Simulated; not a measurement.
Reaction (formal exchange of groups at the Se–C bond): `B[Se]CC` + `FCc1ccccc1` → `B[Se]CF` + `CCc1ccccc1`

Isolated molecules relaxed with PBE0-D4/def2-TZVP; ΔE leaves out vibrations. CCSD(T)/CBS adds triple-zeta CCSD(T) − MP2 to the extrapolated MP2 energy (def2 sets, frozen cores). DFT in def2-TZVPP. B3LYP here is the variant with VWN-RPA as its local correlation; programs differ in this. For Se outer-core shells are correlated without core-valence functions, which leaves a few kJ/mol of doubt a bond. Scalar relativity is left out up to krypton. One conformer a species, not always the lowest.

```tsv
level	ΔE (kcal/mol)	difference from CCSD(T)/CBS
PBE-D4	1.7	-0.8
B3LYP-D4	2.0	-0.5
ωB97M-V	2.3	-0.2
B2PLYP	2.3	-0.2
PBE	2.0	-0.5
r2SCAN	2.4	-0.1
PBE0	2.5	0.0
B3LYP	2.3	-0.2
HF/def2-TZVPP	3.1	0.6
SCS-MP2/def2-TZVPP	2.3	-0.2
CCSD/def2-TZVPP	2.7	0.2
CCSD(T)/def2-TZVPP	2.5	0.0
HF/def2-QZVPP	3.0	0.5
SCS-MP2/def2-QZVPP	2.3	-0.2
HF/CBS(def2)	3.0	0.5
MP2/CBS(def2)	2.3	-0.2
CCSD(T)/CBS	2.5	0
```

Largest T1 diagnostic among the species: 0.013.

CCSD(T)/CBS has its own doubt, a few kJ/mol and more with outer-core shells, so smaller differences from it don't rank the levels.

Wall times of runs on species here: PBE0-D4/def2-TZVP vibrational analysis (2 runs), 2.4 to 10 min each. They ran on 2 to 4 threads of Arm Neoverse V1. Shared hosts; development build.
